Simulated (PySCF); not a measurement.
Species: ZnNp2, C10H22Zn (singlet state).
Bonds: Zn1–C2, Zn1–C18, C2–C3, C3–C4, C3–C5, C3–C6, C18–C19, C19–C20, C19–C21, C19–C22. Hydrogens: H7, H8 on C2; H9, H10, H11 on C4; H12, H13, H14 on C5; H15, H16, H17 on C6; H23, H24 on C18; H25, H26, H27 on C20; H28, H29, H30 on C21; H31, H32, H33 on C22.

Computed by this run: PySCF 2.14.0, PBE0-D3(BJ)/def2-SVP geometry optimisation, gas phase; density fitting, grid level 1; the optimiser is geomeTRIC in internal coordinates, started from a GFN2-xTB structure with every atom displaced at random (about 0.03 Å).

Step 0: E = -59114.4112 eV
```
atom  x, y, z in Å  |  force x, y, z in eV/Å
Zn1     0.0171   -0.0700    0.0151   -0.320   0.417  -0.175
C2     -0.0684    0.1126    2.0589    2.015  -0.361  -1.298
C3     -0.1425   -1.2949    2.6183    3.153   0.029   0.914
C4      0.0165   -1.2214    4.1687   -6.239  -1.344  -0.148
C5     -1.3515   -2.0364    2.1438   -0.791   0.720   1.004
C6      1.1374   -2.0535    2.1725   -0.092   1.084   0.173
H7      0.8581    0.6374    2.4524   -0.641  -0.501  -0.454
H8     -0.8693    0.6933    2.4271   -1.553   1.037   0.337
H9      0.8033   -0.7049    4.5990    2.249   1.218   0.498
H10    -0.1131   -2.2366    4.6364    0.536   0.505  -0.303
H11    -0.9807   -0.6927    4.5645    1.924  -0.715  -0.578
H12    -2.2172   -1.4785    2.5156   -0.460   0.086  -0.082
H13    -1.4430   -2.0581    1.0552    0.161  -0.285  -0.304
H14    -1.4330   -3.0155    2.6062    0.084  -0.663  -0.160
H15     1.1491   -2.1770    1.0895    0.231   0.040  -0.594
H16     2.0594   -1.5257    2.5213   -0.459  -0.218  -0.379
H17     1.1544   -3.0415    2.5869    0.039  -1.034   0.454
C18    -0.0690   -0.1016   -2.0430    1.403  -1.314   0.105
C19     0.0722    1.2649   -2.6370   -0.948   1.679  -0.551
C20    -0.0056    1.2442   -4.1642    4.322  -0.919  -0.228
C21    -1.1464    2.1506   -2.2063    5.176   2.300   1.216
C22     1.4092    1.8736   -2.2105   -1.387   2.711   0.859
H23     0.8073   -0.6909   -2.5000   -0.959   0.247   0.802
H24    -0.9684   -0.5712   -2.4618   -0.267  -0.270   0.221
H25     0.9488    0.5869   -4.5290   -2.097   1.416   0.437
H26     0.1232    2.2621   -4.6091   -0.337  -0.585   0.148
H27    -0.8669    0.7235   -4.4847   -1.433  -0.511  -0.737
H28    -2.0184    1.7297   -2.4561   -3.879  -1.880  -1.265
H29    -1.0896    2.2119   -1.1108   -0.279   0.336   0.248
H30    -1.0576    3.1927   -2.6394   -0.191  -0.877   0.426
H31     1.3935    1.9980   -1.0850    0.385  -0.371  -0.732
H32     2.2568    1.3042   -2.5581    0.592  -0.396  -0.081
H33     1.4899    2.9729   -2.5721    0.064  -1.582   0.227
```

Step 1: E = -59115.8201 eV
```
atom  x, y, z in Å  |  force x, y, z in eV/Å
Zn1     0.0216   -0.0560   -0.0182   -0.260   0.205   0.022
C2     -0.0420    0.1172    1.9524    0.061  -0.279  -0.316
C3     -0.1069   -1.2865    2.5821    0.886   0.042   0.301
C4     -0.0564   -1.1712    4.1104   -0.874  -0.053   0.203
C5     -1.3722   -2.0194    2.1721   -0.383   0.228   0.123
C6      1.1337   -2.1031    2.1363   -0.484   0.050   0.012
H7      0.8664    0.6393    2.3002    0.049  -0.004   0.028
H8     -0.8896    0.7398    2.2904   -0.059  -0.051  -0.071
H9      0.8350   -0.6408    4.4665    0.156  -0.053  -0.004
H10    -0.1371   -2.1578    4.5990    0.315  -0.041  -0.036
H11    -0.9432   -0.6213    4.4858    0.197   0.102  -0.150
H12    -2.2728   -1.4579    2.4849    0.119  -0.004  -0.058
H13    -1.4265   -2.1248    1.0772   -0.017  -0.176  -0.077
H14    -1.4442   -3.0110    2.6454    0.077  -0.084  -0.137
H15     1.1468   -2.2550    1.0393    0.018   0.052   0.050
H16     2.0624   -1.5929    2.4274    0.067   0.046  -0.029
H17     1.1382   -3.1055    2.5959    0.002   0.032   0.006
C18    -0.0308   -0.1254   -1.9895    0.342  -0.137   0.011
C19     0.0836    1.2806   -2.5946   -0.520   0.235  -0.226
C20     0.0443    1.2050   -4.1343    0.468  -0.284   0.253
C21    -1.1072    2.1468   -2.1245    0.512  -0.295   0.085
C22     1.3826    1.9497   -2.1516   -0.184   0.233   0.119
H23     0.8103   -0.7437   -2.3621   -0.020   0.015   0.056
H24    -0.9375   -0.6344   -2.3643   -0.068   0.068   0.098
H25     0.9044    0.6282   -4.5167    0.008  -0.019   0.091
H26     0.1210    2.2012   -4.5893   -0.213   0.135  -0.091
H27    -0.8537    0.6782   -4.4881   -0.145   0.185  -0.009
H28    -2.0533    1.6734   -2.4141   -0.170   0.050  -0.020
H29    -1.0965    2.2564   -1.0237   -0.055  -0.018  -0.046
H30    -1.0529    3.1572   -2.5523   -0.093   0.075  -0.079
H31     1.4103    2.0637   -1.0516    0.105  -0.191  -0.006
H32     2.2594    1.3793   -2.4872    0.111  -0.018   0.076
H33     1.4588    2.9788   -2.5387    0.049  -0.045  -0.178
```

Task: Estimate the geometry and energy of step 2. (The exact step hangs on the optimiser's Hessian estimate; all steps are aligned on step 1, rigid shifts and turns removed.)

Result: E = -59115.8902 eV, largest force 0.189 eV/Å
```
atom  x, y, z in Å  |  force x, y, z in eV/Å
Zn1     0.0106   -0.0426   -0.0221   -0.151   0.093   0.028
C2     -0.0303    0.0972    1.9340    0.002  -0.149  -0.019
C3     -0.0950   -1.2941    2.5889    0.163   0.065   0.070
C4     -0.0685   -1.1620    4.1155   -0.038  -0.093  -0.010
C5     -1.3741   -2.0176    2.1729   -0.122   0.043  -0.008
C6      1.1193   -2.1209    2.1495   -0.111  -0.062  -0.003
H7      0.8769    0.6236    2.2801    0.017   0.041   0.027
H8     -0.8867    0.7146    2.2652    0.023  -0.021  -0.038
H9      0.8473   -0.6484    4.4492   -0.020  -0.031   0.023
H10    -0.1178   -2.1485    4.6066    0.086  -0.005   0.009
H11    -0.9318   -0.5851    4.4746   -0.058   0.121   0.008
H12    -2.2693   -1.4438    2.4661    0.037  -0.002  -0.007
H13    -1.4192   -2.1559    1.0777    0.014  -0.037   0.007
H14    -1.4478   -3.0120    2.6423    0.009  -0.013  -0.033
H15     1.1257   -2.2759    1.0541    0.006   0.017   0.035
H16     2.0575   -1.6159    2.4248    0.042  -0.002  -0.010
H17     1.1169   -3.1195    2.6185    0.026   0.035  -0.011
C18    -0.0163   -0.1143   -1.9788    0.116  -0.002  -0.046
C19     0.0797    1.2920   -2.5939   -0.112   0.002  -0.065
C20     0.0559    1.2027   -4.1242    0.009  -0.026   0.047
C21    -1.1089    2.1432   -2.1312    0.026  -0.116   0.018
C22     1.3779    1.9697   -2.1537   -0.026   0.044   0.038
H23     0.8259   -0.7338   -2.3368    0.033  -0.009  -0.021
H24    -0.9276   -0.6241   -2.3411   -0.034   0.023   0.041
H25     0.9153    0.6260   -4.4940    0.074  -0.065  -0.017
H26     0.1031    2.2007   -4.5896   -0.059   0.010  -0.026
H27    -0.8564    0.6911   -4.4719   -0.003   0.079  -0.013
H28    -2.0644    1.6710   -2.4173    0.044   0.062   0.020
H29    -1.1087    2.2624   -1.0326   -0.014  -0.004  -0.005
H30    -1.0744    3.1525   -2.5692   -0.037   0.028  -0.028
H31     1.4186    2.0766   -1.0554    0.027  -0.043   0.029
H32     2.2608    1.3940   -2.4738   -0.001  -0.005   0.023
H33     1.4614    2.9853   -2.5702    0.030   0.023  -0.067
```

The energy changes by -0.0701 eV. The first-order estimate −F·Δx gives -0.1157 eV and the mean of the old and new forces, exact on a quadratic surface, -0.0706 eV. The step makes an angle of 66° with the force vector and moves no atom by more than 0.040 Å.

The cost below is that of the whole optimisation. On Intel Xeon 6975P-C, 2 threads, shared host, this took 3.0 min wall, 6.9 min CPU and 2.4 GiB of memory at its peak.
